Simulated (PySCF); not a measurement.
From one molecule to another.

First species: C₆H₁₂OSi.
SMILES: `O([SiH]1CC=CC1)CC`

Second species: C₂H₆Si₂.
Numbering: `[SiH3:1][C:2]#[C:3][SiH3:4]` (hydrogens: H5, H6, H7 on Si1; H8, H9, H10 on Si4)

Levels: B3LYP/def2-SVPD for HOMO energy, LUMO energy, HOMO–LUMO gap and static isotropic polarisability; TDDFT B3LYP/def2-SVPD for lowest singlet excitation; TDA B3LYP/def2-SVPD for lowest triplet excitation (Tamm–Dancoff); ΔSCF B3LYP/def2-SVPD for vertical ionisation energy. Geometries: PBE0-D3(BJ)/def2-SVP. All species are isolated and taken at one optimised geometry, non-relativistic unless stated; the electronic structure was computed with PySCF and density fitting.

Values for the first species:

| Item | Value |
| --- | --- |
| HOMO energy | -6.85 eV |
| LUMO energy | 0.22 eV |
| HOMO–LUMO gap | 7.07 eV |
| Lowest singlet excitation | 6.40 eV |
| Lowest triplet excitation (Tamm–Dancoff) | 4.33 eV |
| Static isotropic polarisability | 99.6 au |
| Vertical ionisation energy | 9.00 eV |

(1) Estimate the same properties for the second species, and the change in each.

Results:

(1) 
```
                                property     first    second  second less first
                             HOMO energy  -6.85 eV  -7.93 eV           -1.08 eV
                             LUMO energy   0.22 eV  -0.88 eV           -1.10 eV
                           HOMO–LUMO gap   7.07 eV   7.05 eV           -0.02 eV
               lowest singlet excitation   6.40 eV   5.48 eV           -0.92 eV
lowest triplet excitation (Tamm–Dancoff)   4.33 eV   4.53 eV           +0.20 eV
         static isotropic polarisability   99.6 au   82.7 au           -16.9 au
              vertical ionisation energy   9.00 eV  10.11 eV           +1.11 eV
```

On the first: The principal polarisabilities are 85.9, 100.7 and 112.1 au; their mean is the isotropic value. The vertical singlet–triplet gap S1 − T1 is 2.07 eV (TDDFT singlet less Tamm–Dancoff triplet; S1: HOMO→LUMO+1, weight 0.60, beside HOMO→LUMO+2, weight 0.38; T1: HOMO→LUMO, weight 0.95).

On the second: No computed singlet falls in the visible range (750 to 380 nm, 1.65 to 3.26 eV); S1 lies 2.22 eV above its blue end. The ΔSCF ionisation energy exceeds −ε(HOMO) by 2.18 eV with B3LYP.

One conformer stands for the species.

Of two timed runs behind this (TDDFT B3LYP/def2-SVPD; inputs of 10 to 20 atoms), the shorter needed 32 s of wall time and the longer 6 min, on one thread of Arm Neoverse V1 (where recorded). Some hosts were shared with other jobs.
